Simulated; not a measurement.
Reactions of CHF₂NSn, SMILES `N#[C][SnH]([F])[F]`.

Computed with an electronic-structure code on PBE0-D4/def2-TZVP structures; ΔE is electronic, products minus reactants. CBS: MP2 limit from def2 TZ/QZ plus the TZ coupled-cluster correction, frozen cores. This one scheme is used for every species. DFT in def2-TZVPP. Elements past krypton have def2 core potentials. For Sn outer-core shells are correlated without core-valence functions, which leaves a few kJ/mol of doubt a bond. Each species was taken in one conformer, which may not be the lowest.

```csv
reaction,ωB97X-V (eV),r2SCAN-D4 (eV),CCSD/CBS(def2) (eV)
`N#[C][SnH]([F])[F]` + `C[SiH3]` → `N#CC[SiH3]` + `[F][SnH2][F]`,0.13,0.10,0.20
`N#[C][SnH]([F])[F]` + `C[SiH2]N[SiH3]` → `N#[C][SnH2][F]` + `C[SiH2]N[SiH2]F`,-1.13,-1.13,-1.16
`N#[C][SnH]([F])[F]` + `O=C=N[SiH2]Cl` → `O=C=[N][SnH]([F])[F]` + `N#C[SiH2]Cl`,0.24,0.23,0.24
`N#[C][SnH]([F])[F]` + `CC(F)(F)CC(F)F` → `[CH3][Sn]([F])([F])[C]#N` + `FC(F)CC(F)F`,-0.21,-0.22,-0.29
`N#[C][SnH]([F])[F]` + `[SiH3]S` → `N#CS[SiH3]` + `[F][SnH2][F]`,0.39,0.29,0.50
`N#[C][SnH]([F])[F]` + `OC(F)(F)F` → `[F][SnH]([F])[O]C(F)(F)F` + `C#N`,-0.22,-0.24,-0.22
```

Question: Give the CCSD(T)/CBS values in the same order. (Best estimate.)

Answer: Computed: 0.22, -1.14, 0.23, -0.29, 0.47, -0.23 eV.

Largest T1 diagnostic: 0.016, for `O=C=[N][SnH]([F])[F]`.

Wall-clock times of runs on species here: PBE0-D4/def2-TZVP vibrational analysis (16 runs), 3.6 s to 3.4 min each. They ran on 2 to 4 threads of various AMD EPYC, Arm Neoverse and Intel Xeon processors (where recorded), plus one NVIDIA H100 GPU for 3 of the runs. Some shared hosts and GPUs; development build.
